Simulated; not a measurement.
Species: Th III. Configuration: [Rn] 5f1 6d1.

Method: scalar-relativistic Kohn-Sham, PBE, spin-unpolarised, spherical densities, point nucleus; computed with a radial shooting solver on a logarithmic mesh with Libxc functionals.

Energy parts (hartree):
total: -26446.9444
kinetic: 30865.1824
electron-nucleus: -66704.6797
Hartree: 9845.9009
exchange-correlation: -453.3480

Orbitals (lengths in bohr, moments of r in powers of bohr):
orbital  occ.  eigenvalue (hartree)      <r>
1s          2             -4045.097  0.01408
2s          2             -750.3418  0.05918
2p          6             -627.6267  0.05487
3s          2             -188.2825   0.1527
3p          6             -154.0380   0.1565
3d         10             -123.4154   0.1422
4s          2             -47.56875   0.3316
4p          6             -36.37869   0.3565
4d         10             -24.80264   0.3707
4f         14             -12.40799   0.3703
5s          2             -10.71521   0.6975
5p          6              -7.31216   0.7857
5d         10              -3.65862   0.9322
6s          2              -2.05606    1.550
6p          6              -1.24815    1.897
6d          1              -0.50499    2.869
5f          1              -0.50331    1.653

The highest occupied level is 5f at -13.696 eV. The density falls to 0.001 e/bohr^3 at r = 4.14 bohr. Summed over all electrons, <r^2> = 62.94 bohr^2, which gives a Langevin (diamagnetic) susceptibility term of -49.9 x 10^-6 cm^3/mol.

Cost: the calculation behind this took 0.26 s on one thread (processor not recorded).
